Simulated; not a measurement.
Question: Neutral meitnerium: order these configurations by energy. Method: non-relativistic Kohn-Sham, PBE, spin-polarised, spherical densities, point nucleus; computed with a radial shooting solver on a logarithmic mesh with Libxc functionals. Open shells are filled with parallel spins first. [Rn] 5f14 6d6 7s2 7p1; [Rn] 5f14 6d7 7s1 7p1; [Rn] 5f14 6d7 7s2; [Rn] 5f14 6d8 7p1; [Rn] 5f14 6d8 7s1; [Rn] 5f14 6d9.

Answer: From the lowest, in eV above it: [Rn] 5f14 6d9 0.000; [Rn] 5f14 6d8 7s1 1.854; [Rn] 5f14 6d8 7p1 4.827; [Rn] 5f14 6d7 7s2 5.452; [Rn] 5f14 6d7 7s1 7p1 7.741; [Rn] 5f14 6d6 7s2 7p1 13.109.

Cost: 6 timed runs behind this needed 0.27 to 3.6 s of wall time each (median 0.3 s), on one thread (processor not recorded).
